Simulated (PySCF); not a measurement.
Species: C₅H₁₃NOSi₂.
Atom-mapped SMILES: `[SiH3:1][CH2:2][C@H:3]1[CH:4]=[CH:5][O:6][SiH2:7][NH:8][CH2:9]1`

Cartesian coordinates in Å at the GFN2-xTB level; atoms count from 1:
```xyz
22
C5H13NOSi2 angstrom
Si    -2.8104    0.1914    1.2197
C     -1.7433    0.6815   -0.2767
C     -0.2830    0.2507   -0.1490
C     -0.1675   -1.2441   -0.0679
C      0.8802   -1.8698    0.4460
O      1.9851   -1.2596    0.9203
Si     2.7713    0.0070    0.2540
N      1.9572    0.5166   -1.1691
C      0.5451    0.8085   -1.3112
H     -4.1382    0.7862    1.0399
H     -2.9467   -1.2619    1.3188
H     -2.1998    0.7153    2.4424
H     -2.1597    0.2563   -1.1929
H     -1.7801    1.7668   -0.3994
H      0.1340    0.6780    0.7717
H     -0.9949   -1.8271   -0.4390
H      0.9229   -2.9491    0.5363
H      2.8837    0.9572    1.3652
H      4.0631   -0.4689   -0.2331
H      2.5004    1.0165   -1.8553
H      0.3832    1.8961   -1.3677
H      0.1870    0.3718   -2.2545
```

NICS is the negative of the GIAO shielding at a point without a nucleus: at the ring centre (0) and 1 Å above and below it (1); zz is the component along the ring normal. Level: GIAO PBE0/pcSseg-1 (PySCF, non-relativistic, gas phase) on the GFN2-xTB geometry, one conformer.

Ring bond lengths (Å), with Mayer bond orders in brackets: C3–C4 1.501 (0.97), C4–C5 1.324 (1.86), C5–O6 1.348 (0.96), O6–Si7 1.633 (0.90), Si7–N8 1.717 (1.03), N8–C9 1.449 (0.94), C9–C3 1.532 (1.01).

Give the NICS values of each ring in ppm.

| ring | type | NICS(0) | NICS(1), two faces | NICS(1)zz, two faces | rms pucker (Å) | centre to ring atoms, mean (Å) |
| --- | --- | --- | --- | --- | --- | --- |
| C3–C4–C5–O6–Si7–N8–C9 | 7-membered ring with N, O and Si; formal bonds 1 double, 6 single | -1.3 | -2.7 / -2.1 | 3.3 / 2.0 | 0.35 | 1.63 |

What can be read from them?

- C3–C4–C5–O6–Si7–N8–C9: mean NICS(1)zz 2.7 ppm, near zero. C3, Si7, C9 have four or more neighbours; no verdict on aromaticity is drawn.

Give the inner angles of the rings and the Hirshfeld charges of the ring atoms.

- C3–C4–C5–O6–Si7–N8–C9: C3 111.2° (-0.026 e), C4 123.5° (-0.085 e), C5 124.8° (+0.032 e), O6 127.0° (-0.203 e), Si7 109.9° (+0.417 e), N8 127.1° (-0.246 e), C9 112.3° (-0.024 e); sum 835.8° against 900° for a flat convex ring.

How shielded are the nuclei of the rings and their hydrogens (means over atoms taken as equivalent)?

| atoms | environment | σ isotropic (ppm) | principal values of the symmetric part, first atom (ppm) |
| --- | --- | --- | --- |
| C3 | allylic carbon | 149.2 | 136.2, 146.3, 165.0 |
| C4 | alkene CH carbon | 68.5 | -33.4, 101.9, 136.9 |
| C5 | vinylic carbon bearing oxygen | 35.2 | -69.8, 70.9, 104.6 |
| O6 | silyl ether oxygen | 227.5 | 163.6, 191.8, 327.1 |
| Si7 | oxygen-bound silicon | 385.8 | 363.3, 376.1, 418.0 |
| N8 | silicon-bound nitrogen | 225.2 | 180.6, 225.0, 270.1 |
| C9 | sp3 carbon bound to nitrogen | 128.7 | 110.4, 123.5, 152.1 |
| H15 | methine hydrogen | 28.99 | 25.3, 30.1, 31.6 |
| H16 | vinylic hydrogen | 27.12 | 24.5, 26.6, 30.3 |
| H17 | vinylic hydrogen | 25.07 | 21.5, 25.5, 28.3 |
| H18 | Si–H hydrogen | 26.02 | 23.4, 23.5, 31.1 |
| H19 | Si–H hydrogen | 26.80 | 23.2, 24.0, 33.2 |
| H20 | N–H hydrogen | 31.34 | 22.4, 28.8, 42.8 |
| H21 | methylene hydrogen | 28.43 | 22.8, 29.7, 32.8 |

The list is cut; further classes of hydrogen are left out.

Cost: the PBE0/pcSseg-1 NMR shielding run behind this (22 atoms in its input) needed 2 min of wall time on one thread of Arm Neoverse N1, with a peak memory of 1.1 GiB. The host was shared with other jobs.
